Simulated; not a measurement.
Bonds to the group Y in football cage [(HSn)11(YSn)O14(OH)6]2+, five-coordinate site. Isolated molecules, 0 K electronic values unless said otherwise. Each species was relaxed from one start; no search for lower structures was made at this level. In the def2 sets, heavy atoms carry core potentials. Strings in code marks are SMILES.

Method: the program with PBE-D3(BJ)/def2-SVP. All candidates: charge +2, multiplicity 1.

```json
{
  "vertical electron affinity (Delta-SCF)": "6.69 eV",
  "HOMO": "-11.38 eV",
  "HOMO–LUMO gap": "3.26 eV"
}
```

**Question.** Identify which member has these values.
(A) football cage [(HSn)11(methylSn)O14(OH)6]2+, five-coordinate site
(B) football cage [(HSn)11(tert-butylSn)O14(OH)6]2+, five-coordinate site
(C) football cage [(HSn)11(isopropylSn)O14(OH)6]2+, five-coordinate site
(D) football cage [(HSn)11(allylSn)O14(OH)6]2+, five-coordinate site

**Answer.** B, football cage [(HSn)11(tert-butylSn)O14(OH)6]2+, five-coordinate site. The others give football cage [(HSn)11(methylSn)O14(OH)6]2+, five-coordinate site: 6.77 eV, -12.04 eV, 3.81 eV; football cage [(HSn)11(allylSn)O14(OH)6]2+, five-coordinate site: 6.75 eV, -10.82 eV, 2.63 eV; football cage [(HSn)11(isopropylSn)O14(OH)6]2+, five-coordinate site: 6.71 eV, -11.59 eV, 3.44 eV
